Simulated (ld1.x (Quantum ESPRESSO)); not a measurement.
# Building the TM potential for Cf (LDA (PZ), scalar-relativistic).

- Element: californium (Cf)
- Generator: ld1.x (Quantum ESPRESSO) 7.5
- Type: norm-conserving Troullier–Martins (Kleinman–Bylander form)
- Functional: LDA (PZ)
- Relativity: scalar-relativistic
- Frozen core: [Xe] 4f14 5d10
- Valence charge: 20
- Reference configuration: 5f10 6s2 6p6 6d0 7s1 7p0 (charge +1)
- Partial waves: 6s (bound): rc 1.20 bohr; 6p (bound): rc 1.60 bohr; 6d (bound, empty): rc 2.65 bohr; 5f (bound): rc 1.30 bohr
- Local potential: all-electron potential smoothed inside 2.65 bohr (lloc = -2)
- Core correction: a·sin(br)/r model core inside 1.00 bohr

Occupied shells without a wave of their own: 7s. They enter only through the test configuration that unscreens the potential, and ld1.x also counts them in the model core charge.

All-electron outer shells of the reference configuration (LDA (PZ), scalar-relativistic, ld1.x):

```csv
shell,level (eV),outermost node (bohr),outermost maximum (bohr)
5p,-268.85,0.37,0.63
5d,-133.15,0.39,0.71
6s,-63.32,0.69,1.18
6p,-31.08,0.79,1.44
5f,-10.92,0.38,0.87
7s,-9.67,1.55,3.09
6d,-6.74,0.94,2.26
7p,-5.25,2.01,4.27
```

Question: Estimate the cutoffs (Ry, on a coarse ladder) from which the occupation-weighted sum of valence levels, in a spherical-Bessel basis at the reference potential, stays within 10 and 1 mRy of its value at 400 Ry.

Answer: 160 Ry and 230 Ry.

Question: What does a ghost test show?

Answer: No extra level below or beside the all-electron valence levels (s, p, d, f tested).

Question: Which valence shell sets the plane-wave cutoff?

Answer: 5f: its level needs 160 Ry to come within 1 mRy, against 120 Ry for 6s.

Question: Tests: 5f10 6s2 6p6 6d0 7s2 7p0; 5f10 6s2 6p6 6d0 7s0 7p0; 5f9 6s2 6p6 6d0 7s0 7p0; 5f10 6s2 6p6 6d0 7s0 7p1; 5f10 6s2 6p6 6d0 7s1 7p1; 5f8 6s2 6p6 6d0 7s0 7p0; 5f9 6s2 6p6 6d1 7s1 7p0. Which has the largest error in its energy relative to the reference configuration, and how large is it?

Answer: 5f8 6s2 6p6 6d0 7s0 7p0, with -493 meV (all-electron minus pseudo) on +79.42 eV.

ld1.x takes every shell without a wave as core, so the model core holds the 7s electrons as well and exchange and correlation see them twice. This cancels in the reference configuration, but the file is broken for other ones, and its errors say nothing about a proper core correction.

Cost: the calculation behind this took 5.8 s on one thread (processor not recorded).
